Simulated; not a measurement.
Isolated molecules relaxed with PBE0-D4/def2-TZVP; ΔE leaves out vibrations. CCSD(T)/CBS adds triple-zeta CCSD(T) − MP2 to the extrapolated MP2 energy (def2 sets, frozen cores). Functionals use def2-TZVPP. B3LYP here is the variant with VWN-RPA as its local correlation; programs differ in this. Each species was taken in one conformer, which may not be the lowest.

Reaction (ligand exchange at the Si–O bond): `OC(=S)O[SiH3]` + `CC(N)S` → `CC(S)N[SiH3]` + `OC(O)=S`

`OC(=S)O[SiH3]`:

```xyz
9

O     2.085    0.267    0.973
C     1.037    0.309    0.168
S     0.995    1.095   -1.275
O     0.043   -0.365    0.686
Si   -1.435   -0.474   -0.149
H     2.787    0.776    0.547
H    -2.037    0.866   -0.303
H    -2.228   -1.302    0.788
H    -1.247   -1.172   -1.436
```

`CC(N)S`:

Cartesian coordinates in Å:
```
C 1.006 0.023 -0.395
C -0.265 -0.223 0.396
N -1.025 0.958 0.739
S -1.443 -1.285 -0.517
H 1.553 -0.903 -0.587
H 0.774 0.491 -1.356
H 1.666 0.692 0.167
H -0.022 -0.732 1.333
H -1.192 1.525 -0.085
H -0.525 1.521 1.415
H -0.527 -2.068 -1.110
```

`CC(S)N[SiH3]`:

Z-matrix (Å, degrees):
```
C
C 1 1.516
H 1 1.094 2 110.4
H 1 1.091 2 111.2 3 -120.1
H 1 1.091 2 109.4 3 119.2
S 2 1.852 1 106.2 3 64.0
N 2 1.431 1 111.9 3 -61.7
H 2 1.093 1 109.4 3 178.5
H 6 1.343 2 96.2 1 179.5
Si 7 1.724 2 123.1 1 -154.6
H 7 1.011 2 112.6 1 54.6
H 10 1.495 7 114.7 2 -65.3
H 10 1.484 7 107.3 2 174.2
H 10 1.486 7 108.1 2 54.1
```

`OC(O)=S`:

```xyz
6

O     0.674   -0.792   -0.012
C    -0.197    0.208   -0.174
O    -0.519    0.739    0.990
S    -0.783    0.707   -1.606
H     0.870   -1.138   -0.893
H    -0.044    0.276    1.695
```

| level | ΔE (kcal/mol) |
| --- | --- |
| ωB97M-V | 9.5 |
| B2PLYP | 9.6 |
| PBE | 8.2 |
| B3LYP | 9.2 |
| CCSD/def2-TZVPP | 9.9 |
| HF/def2-QZVPP | 11.2 |
| SCS-MP2/def2-QZVPP | 10.0 |
| HF/CBS(def2) | 11.2 |

Problem. What does CCSD(T)/CBS give? (Best estimate.)

Solution. Computed: +9.9 kcal/mol. The listed levels differ from it by -0.4, -0.3, -1.7, -0.7, 0.0, 1.3, 0.1, 1.3 kcal/mol.

Largest T1 diagnostic among the species: 0.016.

In def2-TZVPP, CCSD(T) changes the Hartree–Fock value by −1.4 kcal/mol (the triples alone add −0.1 kcal/mol) and MP2 changes it by −1.5 kcal/mol.

CCSD(T)/CBS has its own doubt, a few kJ/mol and more with outer-core shells, so smaller differences from it don't rank the levels.

Wall-clock times of runs on species here (6 to 14 atoms): PBE0-D4/def2-TZVPP single point (4 runs), 1.2 to 4 s each on 2 to 4 threads; B97M-V/def2-TZVPP single point (2 runs), 2.6 to 13 s each on 2 threads; wB97M-V/def2-TZVPP single point (4 runs), 3.6 to 16 s each on 2 to 4 threads; PBE0-D4/def2-TZVP relaxation (4 runs), 9 to 32 s each on 2 to 4 threads; PBE0-D4/def2-TZVP vibrational analysis (2 runs), 34 s to 3.2 min each on 2 threads; CCSD(T)/def2-TZVPP single point (4 runs), 15 s to 9 min each on 2 to 4 threads. They ran on various AMD EPYC, Arm Neoverse and Intel Xeon processors. The hosts were shared, so the times are rough. The program was a development build.
